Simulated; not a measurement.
The geometry has D5d symmetry (within 0.05 Å) and had no frequency check at the DFT level, so a distortion to lower symmetry isn't ruled out.

The numbers are results of frozen-core CCSD(T)/def2-SVP // PBE0-D3(BJ)/def2-SVP, not measurements.

Input:
```yaml
crystal:
  periodic: [false, false, false]
  atoms:
    - { symbol: C, position_ang: [-0.730098, 1.175728, 0.661996] }
    - { symbol: B, position_ang: [0.542441, 1.546627, -0.421119] }
    - { symbol: B, position_ang: [-0.542431, -1.546593, 0.421122] }
    - { symbol: B, position_ang: [1.019203, -0.904615, 1.003461] }
    - { symbol: B, position_ang: [-1.019194, 0.904642, -1.003438] }
    - { symbol: B, position_ang: [0.864403, 0.840632, 1.187588] }
    - { symbol: B, position_ang: [-0.498595, -0.237719, 1.59968] }
    - { symbol: C, position_ang: [0.730108, -1.175709, -0.661997] }
    - { symbol: B, position_ang: [-0.864365, -0.840603, -1.187579] }
    - { symbol: B, position_ang: [0.498602, 0.237779, -1.599714] }
    - { symbol: B, position_ang: [1.66264, 0.198155, -0.245597] }
    - { symbol: B, position_ang: [-1.662635, -0.198134, 0.24559] }
    - { symbol: C, position_ang: [-1.416296, 2.281066, 1.284039] }
    - { symbol: N, position_ang: [-1.966302, 3.167379, 1.782592] }
    - { symbol: H, position_ang: [0.830684, 2.685068, -0.635659] }
    - { symbol: H, position_ang: [-0.830675, -2.685036, 0.635672] }
    - { symbol: H, position_ang: [1.765049, -1.61805, 1.60337] }
    - { symbol: H, position_ang: [-1.765053, 1.618076, -1.603331] }
    - { symbol: H, position_ang: [1.365603, 1.511668, 2.038276] }
    - { symbol: H, position_ang: [-0.899744, -0.280782, 2.723236] }
    - { symbol: C, position_ang: [1.416206, -2.281158, -1.283954] }
    - { symbol: N, position_ang: [1.96614, -3.167562, -1.782425] }
    - { symbol: H, position_ang: [-1.365562, -1.511669, -2.038255] }
    - { symbol: H, position_ang: [0.89976, 0.280799, -2.723265] }
    - { symbol: H, position_ang: [2.834546, 0.215005, -0.472566] }
    - { symbol: H, position_ang: [-2.834535, -0.214993, 0.472577] }
basis:
  gaussian: { orbitals: def2-SVP }
correlation:
  method: ccsd_t
```

Output:

```
Functional definition: HF
2814 factors; integrals over basis functions are off by at most 1.1e-3 eV
mean field evaluation 1: about -13941.3815 eV, gradient 5.2e1 eV
mean field evaluation 2: about -13941.7252 eV, gradient 5.2e1 eV
mean field evaluation 4: about -13950.7995 eV, gradient 9.7e0 eV
mean field evaluation 8: about -13951.1071 eV, gradient 5.5e-1 eV
mean field evaluation 16: about -13941.3820 eV, gradient 5.2e1 eV
mean field -13951.10848124 eV, -512.6937802846 hartree, gradient 1.4e-6 eV, S^2 0.000000; 0 other end points of the search recorded, 0 dependent functions left out
16 core orbitals not correlated
reference -13951.10848124 eV, -512.6937802846 hartree; 33, 33 occupied and 225, 225 virtual orbitals, 2814 factors
second order -49.44079085 eV of doubles, -0.00000000 eV of singles
cycle   1  -48.52818060 eV  change    9.1e-1 eV  update   2.0e-1
cycle   2  -50.22804367 eV  change    -1.7e0 eV  update   5.8e-2
cycle   3  -50.52476991 eV  change   -3.0e-1 eV  update   2.3e-2
cycle   4  -50.52425132 eV  change    5.2e-4 eV  update   6.6e-3
cycle   5  -50.53395697 eV  change   -9.7e-3 eV  update   3.0e-3
cycle   6  -50.53644814 eV  change   -2.5e-3 eV  update   8.1e-4
cycle   7  -50.53634523 eV  change    1.0e-4 eV  update   2.8e-4
cycle   8  -50.53648566 eV  change   -1.4e-4 eV  update   7.3e-5
cycle   9  -50.53657169 eV  change   -8.6e-5 eV  update   2.4e-5
cycle  10  -50.53658117 eV  change   -9.5e-6 eV  update   8.3e-6
perturbative correction -2.60316487 eV, -0.0956645445 hartree
Total energy: -14004.24822728 eV, -514.6466299322 hartree
```

Cost: very roughly 70 core-minutes.
